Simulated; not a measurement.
Neutral tennessine, 117 electrons, occupied as [Rn] 5f14 6d10 7s2 7p5 (a chosen configuration; the ground configuration is not known). Method: Dirac Kohn-Sham, XLYP, spin-unpolarised, spherical densities, finite nucleus; open shells are shared between the two j in proportion to 2j + 1; Fermi nuclear charge, rms radius 6.13 fm (estimated from 0.836 A^(1/3) + 0.57 fm); computed with a radial shooting solver on a logarithmic mesh with Libxc functionals.

X-ray form factor f0, the Fourier transform of the density (f0(0) = 117):

| sin(theta)/lambda (1/angstrom) | f0 (electrons) |
|---|---|
| 0.05 | 115.261 |
| 0.1 | 110.920 |
| 0.15 | 105.490 |
| 0.2 | 99.894 |
| 0.25 | 94.486 |
| 0.3 | 89.385 |
| 0.4 | 80.226 |
| 0.5 | 72.416 |
| 0.6 | 65.769 |
| 0.8 | 55.161 |
| 1 | 47.213 |
| 1.25 | 39.943 |
| 1.5 | 34.636 |
| 2 | 26.856 |

Time and hardware: the run behind this took 0.29 s on one thread (processor not recorded).
